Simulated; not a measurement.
H I, configuration 1s1 (the NIST ground configuration).

All-electron calculation, scalar-relativistic Kohn-Sham, AM05, spin-polarised, spherical densities, point nucleus; open shells are filled with parallel spins first. Program: a radial shooting solver on a logarithmic mesh with Libxc functionals.

Energy parts (eV):
| part | energy |
|---|---|
| total | -13.215 |
| kinetic | 12.926 |
| electron-nucleus | -26.513 |
| Hartree | 8.205 |
| exchange-correlation | -7.832 |

Orbitals (lengths in bohr, moments of r in powers of bohr):
orbital,occ.,eigenvalue (eV),<r>
1s up,1,-7.3324,1.565

The highest occupied level is 1s up at -7.332 eV. Summed over all electrons, <r^2> = 3.319 bohr^2, which gives a Langevin (diamagnetic) susceptibility term of -2.63 x 10^-6 cm^3/mol. Spin moment in Bohr magnetons: 1. The density falls to 0.001 e/bohr^3 at r = 2.93 bohr.

The run behind this took 0.04 s on one thread (processor not recorded).
